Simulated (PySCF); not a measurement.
Al(Cl)(Br)(vinyl) (C₂H₃AlBrCl), SMILES [CH](=C)[Al]([Cl])[Br].

Geometry optimised at PBE-D3(BJ)/def2-SVP. The structure was generated by enumeration; whether it is a known compound was not checked. The values are those of a single conformer.

Two levels are set side by side: TDA-PBE/def2-SVPD (PySCF) and TDA-M06-2X/def2-SVPD (PySCF). Vertical, same geometry. The lowest singlet is HOMO−1→LUMO 97 % with PBE and HOMO−2→LUMO 55 %, HOMO−1→LUMO 35 % with the other functional; states are paired by order. Differences are taken from unrounded values.

| quantity | TDA-M06-2X | TDA-PBE | TDA-PBE minus TDA-M06-2X |
|---|---|---|---|
| lowest singlet excitation (eV) | 5.58 | 4.73 | -0.85 |
| lowest triplet excitation (TDA) (eV) | 4.20 | 3.95 | -0.25 |
| first bright state (f over 0.05) (eV) | 6.33 | 5.71 | -0.62 |
| its oscillator strength | 0.16 | 0.06 | -0.10 |

A lower first singlet is the usual sign of a functional without exact exchange. Differences between two approximate levels are no errors against the true value.

Rough cost on one machine, each run with all the roots and properties that it gave: TDA-M06-2X against TDA-PBE about 9 times.
